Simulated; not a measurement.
Reactions of C₂H₇ClGeO₂, SMILES `C[O][Ge]([CH3])([OH])[Cl]`.

Isolated molecules relaxed with PBE0-D4/def2-TZVP; ΔE leaves out vibrations. CCSD(T)/CBS adds triple-zeta CCSD(T) − MP2 to the extrapolated MP2 energy (def2 sets, frozen cores). This one scheme is used for every species, atoms too. DFT in def2-TZVPP. B3LYP here is the variant with VWN-RPA as its local correlation; programs differ in this. Open shells (•) are unrestricted, without spin–orbit coupling. Spin–orbit coupling would lower the free atoms: a little for C, Cl, O; clearly for Ge. For Ge outer-core shells are correlated without core-valence functions, so the limit isn't a true one: a few kJ/mol of doubt a bond, and 10 to 20 or more in all where bonds break to atoms. Scalar relativity is left out up to krypton. One conformer a species, not always the lowest.

```json
{"reaction": "`C[O][Ge]([CH3])([OH])[Cl]` → 2 C• + Cl• + Ge• + 7 H• + 2 O•", "B3LYP-D4 (kJ/mol)": "4779", "CCSD(T)/CBS(def2) (kJ/mol)": "4827"}
{"reaction": "`C[O][Ge]([CH3])([OH])[Cl]` + H–F → `C[O][Ge]([OH])([F])[Cl]` + CH₄", "B3LYP-D4 (kJ/mol)": "-65", "CCSD(T)/CBS(def2) (kJ/mol)": "-54"}
{"reaction": "`C[O][Ge]([CH3])([OH])[Cl]` + NH₃ → `C[O][Ge]([CH3])([NH2])[Cl]` + H₂O", "B3LYP-D4 (kJ/mol)": "30", "CCSD(T)/CBS(def2) (kJ/mol)": "26"}
{"reaction": "`C[O][Ge]([CH3])([OH])[Cl]` + H₂O → `[CH3][Ge]([OH])([OH])[Cl]` + CH₃OH", "B3LYP-D4 (kJ/mol)": "4", "CCSD(T)/CBS(def2) (kJ/mol)": "7"}
{"reaction": "`C[O][Ge]([CH3])([OH])[Cl]` → `CCl` + `C[O][Ge][OH]`", "B3LYP-D4 (kJ/mol)": "173", "CCSD(T)/CBS(def2) (kJ/mol)": "195"}
{"reaction": "`C[O][Ge]([CH3])([OH])[Cl]` + `[BH2][AlH][OH]` → `[BH2][AlH][O]C` + `[CH3][Ge]([OH])([OH])[Cl]`", "B3LYP-D4 (kJ/mol)": "7", "CCSD(T)/CBS(def2) (kJ/mol)": "10"}
{"reaction": "`C[O][Ge]([CH3])([OH])[Cl]` → `[CH3]`• + `C[O][Ge]([OH])[Cl]`•", "B3LYP-D4 (kJ/mol)": "337", "CCSD(T)/CBS(def2) (kJ/mol)": "378"}
{"reaction": "`C[O][Ge]([CH3])([OH])[Cl]` + `CC(N)N` → `CNC(C)N` + `[CH3][Ge]([OH])([OH])[Cl]`", "B3LYP-D4 (kJ/mol)": "-21", "CCSD(T)/CBS(def2) (kJ/mol)": "-24"}
{"reaction": "`C[O][Ge]([CH3])([OH])[Cl]` + H–F → `[CH3][Ge]([OH])([F])[Cl]` + CH₃OH", "B3LYP-D4 (kJ/mol)": "-28", "CCSD(T)/CBS(def2) (kJ/mol)": "-21"}
{"reaction": "`C[O][Ge]([CH3])([OH])[Cl]` → `C[O][Ge]([CH3])[Cl]`• + `[OH]`•", "B3LYP-D4 (kJ/mol)": "431", "CCSD(T)/CBS(def2) (kJ/mol)": "471"}
```

Largest T1 diagnostic: 0.015, for `C[O][Ge][OH]`.

Wall-clock times of runs on species here (2 to 15 atoms): PBE0-D4/def2-TZVPP single point (20 runs), 0.15 to 13 s each on 2 to 4 threads, plus one NVIDIA H100 GPU for 3 of the runs; B3LYP-D4/def2-TZVPP single point (20 runs), 0.25 to 13 s each on 2 to 4 threads, plus one NVIDIA H100 GPU for 3 of the runs; PBE0-D4/def2-TZVP relaxation (20 runs), 0.76 to 80 s each on 2 to 4 threads, plus one NVIDIA H100 GPU for 6 of the runs; PBE0-D4/def2-TZVP vibrational analysis (15 runs), 0.8 s to 4.3 min each on 2 to 4 threads, plus one NVIDIA H100 GPU for 2 of the runs. They ran on various AMD EPYC, Arm Neoverse and Intel Xeon processors (where recorded). Some hosts and some GPUs were shared, so the times are rough. The program was a development build.
